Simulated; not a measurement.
Species: Fr VIII. Configuration: [Hg] (the NIST ground configuration).

All-electron calculation, scalar-relativistic Kohn-Sham, BLYP, spin-polarised, spherical densities, finite nucleus; Fermi nuclear charge, rms radius 5.6951 fm. Program: a radial shooting solver on a logarithmic mesh with Libxc functionals.

Energy parts (eV):
total: -659572.47
kinetic: 758755.51
electron-nucleus: -1649505.75
Hartree: 242776.10
exchange-correlation: -11598.34

Orbitals (lengths in bohr, moments of r in powers of bohr; r(max) is where P^2 peaks; r(90%) holds 90 % of the orbital's charge):
orbital  occ.  eigenvalue (eV)  r(90%)    r(max)      <r^2>       <r^4>
1s          2        -101402.4  0.0273  0.008955  0.0003056   2.624e-07
2s          2        -18621.20  0.0970   0.05253   0.004600  0.00003690
2p          6        -15762.16  0.0934   0.04426   0.004005  0.00003193
3s          2        -4656.143   0.236    0.1483    0.02949    0.001310
3p          6        -3849.941   0.245    0.1497    0.03102    0.001506
3d         10        -3087.782   0.230    0.1221    0.02575    0.001157
4s          2        -1189.108   0.501    0.3316     0.1383     0.02745
4p          6        -925.0601   0.542    0.3519     0.1597     0.03735
4d         10        -638.3877   0.580    0.3560     0.1763     0.04828
4f         14        -327.1863   0.621    0.3140     0.1859     0.06383
5s          2        -303.5906    1.06    0.7031     0.6258      0.5527
5p          6        -225.1948    1.20    0.7812     0.7986      0.9174
5d         10        -138.2819    1.48    0.9023      1.164       2.054
6s          2        -102.5830    2.25     1.508      2.853       11.24

The highest occupied level is 6s at -102.58 eV. The density falls to 0.001 e/bohr^3 at r = 2.87 bohr. Summed over all electrons, <r^2> = 29.53 bohr^2, which gives a Langevin (diamagnetic) susceptibility term of -23.4 x 10^-6 cm^3/mol.

Run time: the calculation behind this needed 0.31 s (wall time) on one thread (processor not recorded).
